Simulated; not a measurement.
Species: the tin ion Sn46+. Configuration: [He] 2s2.

Calculated with a radial shooting solver on a logarithmic mesh with Libxc functionals: Dirac Kohn-Sham, XLYP, spin-unpolarised, spherical densities, finite nucleus; Fermi nuclear charge, rms radius 4.6519 fm.

Energy parts (hartree):
part                       energy
total                 -3160.45224
kinetic                3402.53460
electron-nucleus      -6643.70670
Hartree                 124.02521
exchange-correlation    -43.30535

Orbitals (lengths in bohr, moments of r in powers of bohr; r(max) is where P^2 peaks):
| orbital | occ. | eigenvalue (hartree) | <1/r> | <r^4> | r(max) |
|---|---|---|---|---|---|
| 1s1/2 | 2 | -1228.825 | 53.27 | 3.312e-06 | 0.01874 |
| 2s1/2 | 2 | -295.2139 | 13.17 | 0.0004447 | 0.1022 |

The highest occupied level is 2s1/2 at -8033.2 eV. The density falls to 0.001 e/bohr^3 at r = 0.41 bohr. For comparison, the ionisation energy in NIST's Atomic Spectra Database is 8103 eV (semi-empirical). In exact Kohn-Sham theory the highest level is minus the ionisation energy, but local and semilocal functionals leave it too shallow, through self-interaction and a potential that decays too fast; potentials with the right tail come closer.

The calculation behind this needed 0.04 s of wall time on one thread (processor not recorded).
